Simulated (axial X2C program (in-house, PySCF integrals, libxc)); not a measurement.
## NhO: from the spin-free to the two-component result

Calculated with an in-house relativistic program for diatomic molecules. Spin-free means the one-electron spin-free X2C Hamiltonian; two-component (2c) means X2C with spin–orbit coupling and atomic mean-field two-electron Coulomb and Gaunt terms, so the difference of the two also holds small scalar two-electron terms. Basis: Nh dyall-cv3z [14s16p11d8f1g], O dyall-av3z [7s6p3d2f] (cores contracted in-house); Gaussian nuclei, density fitting, unrestricted open shells. Masses: Nh 286 u (mass number), O 15.995 u.

Spin-free state: M_S = 1/2, Λ = 1 (beyond evenly filled blocks: π+α, π+β, π-α); fragments Nh + O.

```csv
level,Re (Å),ωe (cm⁻¹),De (eV),μ (D)
PBE0,2.314,407.4,2.815,-4.91
r2SCAN0,2.307,414.1,2.425,-4.96
```

Dipoles are positive if O is the positive end.

**Question.** Within this multiplet, which Ω should lie lowest by the rule for regular and inverted multiplets?

**Answer.** The open π shell holds three electrons, one hole, so the multiplet is inverted: Ω = Λ + 1/2 = 3/2. The PBE0 2c search agrees, though Ω = 1/2 of the search lies only 0.08 eV higher.

Two-component determinant lowest at the distance of the search:

Ω = 3/2 (⟨Sz⟩ = 0.56, ⟨Lz⟩ = 0.94 at PBE0); fragments Nh + O.

| level | Re (Å) | ωe (cm⁻¹) | De (eV) | μ (D) |
| --- | --- | --- | --- | --- |
| PBE0 | 2.242 | 405.0 | 1.257 | -3.14 |
| r2SCAN0 | 2.237 | 409.0 | 0.902 | -3.11 |

**Question.** From the two tables, how do the constants change at the PBE0 level (2c against spin-free)?

**Answer.** At the PBE0 level Re goes down by 0.072 Å and ωe drops by 2.4 cm⁻¹; De is not compared, since the atomic limits differ or miss part of their spin–orbit lowering.

The state is a single determinant with fixed occupations, the lowest that a limited PBE0 search found. De is counted from the lowest determinant-based energies of the atoms at the same level, without counterpoise correction. Density functionals use the spin component along the axis (collinear). In 2c an atomic determinant is not the ground J level, so De misses part of the atomic spin–orbit lowering. This holds for PBE0, r2SCAN0. PBE0 can misorder states that lie within some tenths of an eV, so this need not be the ground state of the molecule. The nearest other spin-free determinant of the search, M_S = 1/2, Λ = 0, lies 0.08 eV up at the distance of the search. The functionals have no current-density term, which raises determinants with orbital currents, atoms included.

Timing: 4 timed runs behind this (inputs of 2 atoms) needed 11 to 23 s of wall time each, on one thread of Intel Xeon at 2.3 GHz. The hosts were shared with other jobs.
